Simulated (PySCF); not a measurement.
Calculation: PBE-D3(BJ)/def2-TZVP // B3LYP-D3(BJ)/def2-TZVP in PySCF. Isolated molecules, 0 K electronic values unless said otherwise. Delta-SCF ions had no search for a lower state. 

Reference species (SMILES): `C(#N)B` (neutral, multiplicity 1).

```
Item                                      Result
--------------------------------------  --------
S1 oscillator strength                     0.000
vertical ionisation energy (Delta-SCF)  12.08 eV
```

Changed species: `C(#N)CC#N` (X = cyanomethyl; the reference has X = boryl).

### Question
Predict the effect on the S1 oscillator strength and vertical ionisation energy (Delta-SCF).

### Answer
the S1 oscillator strength is nearly the same; the vertical ionisation energy (Delta-SCF) decreases by 0.10 eV, to 11.98 eV.
